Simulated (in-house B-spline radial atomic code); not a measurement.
How numerical settings move a run on Lr⁺, [Rn] 5f14 7s2. Computed with an all-electron radial atomic-structure program (B-spline basis): Dirac-Kohn-Sham BLYP, spherical fractional occupations, Fermi nucleus of rms radius 5.94651 fm.

Command:
```bash
python run_scf.py task.json out
```
Settings of the sound reference run:
```
Z                103
electrons        102
configuration    [Rn] 5f14 7s2
hamiltonian      dirac
method           b88,lyp
spin_polarised   False
nucleus          fermi
rms_radius       5.946506
mass_number      266
atomic_mass      266.1199
speed_of_light   137.036
knot_spacing     0.22
spline_order     8
gauss_points     12
box_radius       35.29
max_iterations   70
damping          0.5
damped_steps     3
diis_vectors     10
tolerance        1e-08
start            Thomas-Fermi
```

Run time, properties included: 2.6 s on 1 thread of Arm Neoverse N1, on a shared host.

It converges in 10 iterations to -37727.837024 hartree, with 7s1/2 at -11.4141 eV. The other runs change the listed settings, some to values that make no sense; their results aren't properties of the atom or ion. Radii are in bohr (the nuclear one in fm), a minus after a letter asks for a j subshell, and «unchanged» means within 1e-8 hartree. The run stops when the residual is below 10 × tolerance × max(1, Z/10), or a noise floor if that is larger, and the energy moves by less than 1e-8 × √|E| hartree; so very loose and very tight tolerances often act alike.

| changed settings | outcome |
| --- | --- |
| first_knot = 0.000971 | converged in 10 iterations, energy -2.67e+00 hartree from the reference, 7s1/2 level -1.4e-03 eV |
| first_knot = 9.71e-05 | converged in 10 iterations, energy -1.27e-04 hartree from the reference, 7s1/2 level +1.3e-06 eV |
| tolerance = 1e-13 | converged in 11 iterations, energy unchanged, 7s1/2 level +1.7e-05 eV |
| knot_spacing = 0.75 | converged in 10 iterations, energy +1.25e+02 hartree from the reference, 7s1/2 level +8.3e-01 eV (the program warns: 4s1/2 reaches the box edge; 4p1/2 reaches the box edge) |
| knot_spacing = 2 | converged in 9 iterations, energy +1.09e+04 hartree from the reference, 7s1/2 level +6.3e+00 eV (the program warns: 7s1/2 reaches the box edge; 1s1/2 reaches the box edge) |
| electrons = 105, configuration = [Rn] 5f14 7s2 8s3, max_iterations = 50 | stopped with error: shell 8s holds at most 2 electrons |
| first_knot = 0.00291 | converged in 10 iterations, energy +1.56e+01 hartree from the reference, 7s1/2 level +7.6e-03 eV |
| first_knot = 0.0291 | converged in 10 iterations, energy +5.11e+02 hartree from the reference, 7s1/2 level +1.2e-01 eV |
| gauss_points = 3, max_iterations = 60, tolerance = 1e-05 | converged in 10 iterations, energy +7.60e-02 hartree from the reference, 7s1/2 level -4.2e-05 eV |
| knot_spacing = 0.4 | converged in 11 iterations, energy +5.79e-02 hartree from the reference, 7s1/2 level +1.6e-04 eV |
| first_knot = 9.71e-06 | converged in 10 iterations, energy +6.60e-07 hartree from the reference, 7s1/2 level +1.3e-06 eV |
| max_iterations = 60, damped_steps = 8, diis_vectors = 1, tolerance = 0.01 | not converged after 60 iterations, last residual 7.5e+00, last energy +2.21e+03 hartree from the reference |
| max_iterations = 5, start = bare nucleus | not converged after 5 iterations, last residual 1.3e+00, last energy +1.24e+02 hartree from the reference |
| knot_spacing = 0.1 | converged in 10 iterations, energy -1.28e-05 hartree from the reference, 7s1/2 level +1.9e-06 eV |
| knot_spacing = 0.15 | converged in 10 iterations, energy -1.37e-05 hartree from the reference, 7s1/2 level +2.1e-06 eV |
| electrons = 110, configuration = [Rn] 5f14 7s2 9s2 9p6, max_iterations = 100 | converged in 24 iterations to -37727.0068 hartree, a different physical problem (warning: 9s1/2 has a positive eigenvalue: unbound, held by the box) |
| knot_spacing = 1.4 | converged in 8 iterations, energy +1.82e+03 hartree from the reference, 7s1/2 level -4.0e-01 eV (the program warns: 7s1/2 reaches the box edge; 3s1/2 reaches the box edge) |

Task: What happens with knot_spacing = 1?

Result: Converged in 9 iterations, energy +1.41e+03 hartree from the reference, 7s1/2 level +7.0e-01 eV (the program warns: 7s1/2 reaches the box edge; 3s1/2 reaches the box edge).

Task: What happens with first_knot = 9.71e-07?

Result: Converged in 10 iterations, energy +4.89e-06 hartree from the reference, 7s1/2 level +6.6e-07 eV.

Task: What happens with knot_spacing = 0.55?

Result: Converged in 10 iterations, energy +9.98e+00 hartree from the reference, 7s1/2 level +1.2e-01 eV.

Task: What happens with method = tpss,tpss?

Result: Stopped with error: meta-GGAs are not served with the Dirac Hamiltonian.
